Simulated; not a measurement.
Mc XXXVI, configuration [Kr] 4d10 4f14 5s2 5p(1/2: 2, 3/2: 3) 5d10 5f(5/2: 3, 7/2: 0) (not the ground configuration).

Calculated with a radial shooting solver on a logarithmic mesh with Libxc functionals: Dirac Kohn-Sham, relativistic LDA (MacDonald-Vosko exchange, VWN5 correlation), spin-unpolarised, spherical densities, finite nucleus; Fermi nuclear charge, rms radius 6.1 fm (estimated from 0.836 A^(1/3) + 0.57 fm).

Energy parts (hartree):
part                        energy
total                  -50222.0089
kinetic                 73726.4907
electron-nucleus      -137878.7278
Hartree                 14431.0209
exchange-correlation     -500.7927

Orbitals (lengths in bohr, moments of r in powers of bohr; r(max) is where P^2 peaks):
orbital,occ.,eigenvalue (hartree),<r>,<1/r>,r(max),<r^4>,small-component weight
1s1/2,2,-7535.277,0.009384,197.9,0.004938,5.374e-08,2.19e-01
2s1/2,2,-1583.463,0.03843,53.56,0.03306,6.305e-06,5.44e-02
2p1/2,2,-1547.961,0.02954,54.60,0.02111,3.213e-06,5.52e-02
2p3/2,4,-1092.839,0.04340,29.57,0.03363,0.00001052,4.08e-02
3s1/2,2,-456.2815,0.1022,18.63,0.09557,0.0002279,1.92e-02
3p1/2,2,-438.2588,0.09408,18.78,0.08651,0.0001813,1.93e-02
3p3/2,4,-327.3288,0.1187,12.12,0.1106,0.0004243,1.50e-02
3d3/2,4,-298.6193,0.1009,12.02,0.08330,0.0002525,1.50e-02
3d5/2,6,-280.1695,0.1075,11.08,0.08912,0.0003115,1.41e-02
4s1/2,2,-159.2271,0.2185,7.931,0.2113,0.004196,7.61e-03
4p1/2,2,-150.2228,0.2134,7.892,0.2051,0.003982,7.56e-03
4p3/2,4,-117.9363,0.2574,5.620,0.2487,0.008168,5.90e-03
4d3/2,4,-103.8465,0.2478,5.465,0.2342,0.007551,5.68e-03
4d5/2,6,-98.71317,0.2591,5.128,0.2451,0.008916,5.36e-03
4f5/2,6,-80.27528,0.2370,4.932,0.1985,0.006897,5.02e-03
4f7/2,8,-78.72488,0.2422,4.808,0.2031,0.007442,4.88e-03
5s1/2,2,-68.73429,0.4201,3.784,0.4144,0.05332,3.11e-03
5p1/2,2,-64.53832,0.4233,3.707,0.4157,0.05604,3.02e-03
5p3/2,3,-54.18736,0.4954,2.860,0.4900,0.1032,2.43e-03
5d3/2,4,-47.86919,0.5074,2.712,0.4975,0.1175,2.24e-03
5d5/2,6,-46.26657,0.5252,2.586,0.5161,0.1342,2.13e-03
5f5/2,3,-38.45620,0.5435,2.375,0.5230,0.1625,1.85e-03
5f7/2,0,-38.01502,0.5512,2.332,0.5312,0.1712,1.81e-03

The highest occupied level is 5f5/2 at -1046.4 eV. Summed over all electrons, <r^2> = 8.093 bohr^2, which gives a Langevin (diamagnetic) susceptibility term of -6.41 x 10^-6 cm^3/mol. The electron density at the nucleus is 4.495e+07 e/bohr^3.

Time and hardware: the run behind this took 0.15 s of wall time on one thread (processor not recorded).
